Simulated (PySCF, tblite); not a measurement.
Isomers of C6H14Si3. Level: GFN2-xTB in tblite, geometry and Hessian alike; calculated harmonic values, unscaled, isolated species. The method is semi-empirical: single wavenumbers can be off by several per cent or more. Modes of hydrogen on silicon can be 10 to 20 % off. One conformer each.

Electronic energies: PBE0/pcSseg-1 single points on the GFN2-xTB geometries (PySCF, gas phase).

| SMILES | electronic energy, lowest = 0 (kJ/mol) |
| --- | --- |
| C#C[C@@H]1[SiH2]C[SiH2][C@H](C)[SiH2]1 | 42.3 |
| [SiH3]C1([SiH3])[SiH2]C=C1C1CC1 | 141.1 |
| CC1=C[Si@@H](C[SiH3])C=C[SiH2]1 | 0.0 |
| C#C[SiH2][Si@](C)(C=C)C[SiH3] | 128.7 |
| C#C[C@@H]1[SiH2]C[SiH2][C@@H](C)[SiH2]1 | 38.2 |
| C=CC[Si@H]([SiH3])[SiH2]C#CC | 149.7 |
| C#C[C@H]1[SiH2][C@H]([SiH2]CC)[SiH2]1 | 110.4 |

Question: How do GFN2-xTB zero-point energies change the relative energies?

Answer: 
| SMILES | ZPE (kJ/mol) | of it from modes above 1550 cm⁻¹ | electronic (kJ/mol) | with ZPE, lowest = 0 (kJ/mol) | lowest mode (cm⁻¹) | rings |
| --- | --- | --- | --- | --- | --- | --- |
| CC1=C[Si@@H](C[SiH3])C=C[SiH2]1 | 436.5 | 241.4 | 0.0 | 0.0 | 7 | 1 |
| C#C[C@@H]1[SiH2]C[SiH2][C@@H](C)[SiH2]1 | 437.6 | 237.4 | 38.2 | 39.3 | 52 | 1 |
| C#C[C@@H]1[SiH2]C[SiH2][C@H](C)[SiH2]1 | 437.9 | 237.5 | 42.3 | 43.7 | 51 | 1 |
| C#C[C@H]1[SiH2][C@H]([SiH2]CC)[SiH2]1 | 435.0 | 238.7 | 110.4 | 108.8 | 15 | 1 |
| C#C[SiH2][Si@](C)(C=C)C[SiH3] | 431.4 | 254.1 | 128.7 | 123.6 | 5i | 0 |
| [SiH3]C1([SiH3])[SiH2]C=C1C1CC1 | 428.2 | 227.2 | 141.1 | 132.7 | 36 | 2 |
| C=CC[Si@H]([SiH3])[SiH2]C#CC | 429.9 | 247.1 | 149.7 | 143.0 | 3 | 0 |

The zero-point energies span 9.7 kJ/mol, from `[SiH3]C1([SiH3])[SiH2]C=C1C1CC1` to `C#C[C@@H]1[SiH2]C[SiH2][C@H](C)[SiH2]1`. Slightly imaginary modes are left out of the zero-point energy: `C#C[SiH2][Si@](C)(C=C)C[SiH3]` 4.7i cm⁻¹. The order is unchanged.

Question: And how do the electronic energies of GFN2-xTB itself compare?

Answer: `CC1=C[Si@@H](C[SiH3])C=C[SiH2]1` 11.0; `C#C[C@@H]1[SiH2]C[SiH2][C@@H](C)[SiH2]1` 22.9; `C#C[C@@H]1[SiH2]C[SiH2][C@H](C)[SiH2]1` 24.6; `C#C[C@H]1[SiH2][C@H]([SiH2]CC)[SiH2]1` 93.6; `C#C[SiH2][Si@](C)(C=C)C[SiH3]` 179.0; `[SiH3]C1([SiH3])[SiH2]C=C1C1CC1` 0.0; `C=CC[Si@H]([SiH3])[SiH2]C#CC` 116.0 kJ/mol, lowest = 0. Against the energies above, taken from the same isomer `CC1=C[Si@@H](C[SiH3])C=C[SiH2]1`, the largest difference is 152.1 kJ/mol.

Question: What do entropy and thermal enthalpy add at 298.15 K and 1 bar (rigid rotor, harmonic oscillator, one conformer each)?

Answer: 
```tsv
SMILES	point group	symmetry number	S (J/(mol K))	H − H(0) (kJ/mol)	ZPE + H − H(0) − TS (kJ/mol)
C#C[C@@H]1[SiH2]C[SiH2][C@@H](C)[SiH2]1	C1	1	467.9	37.66	335.8
C#C[C@@H]1[SiH2]C[SiH2][C@H](C)[SiH2]1	C1	1	463.7	37.41	337.1
[SiH3]C1([SiH3])[SiH2]C=C1C1CC1	Cs	1	473.4	37.53	324.6
```

Not tabulated: `CC1=C[Si@@H](C[SiH3])C=C[SiH2]1` (lowest mode only 7 cm⁻¹); `C#C[C@H]1[SiH2][C@H]([SiH2]CC)[SiH2]1` (lowest mode only 15 cm⁻¹); `C#C[SiH2][Si@](C)(C=C)C[SiH3]` (lowest mode only 5i cm⁻¹); `C=CC[Si@H]([SiH3])[SiH2]C#CC` (lowest mode only 3 cm⁻¹).

Wall time of the runs with 23 atoms in the input: PBE0/pcSseg-1 NMR shielding in PySCF (7 runs), 73 s to 2.3 min each. They ran on one thread of Arm Neoverse N1 or Arm Neoverse V1. The times give a sense of scale. The hosts were shared, so the times are rough.
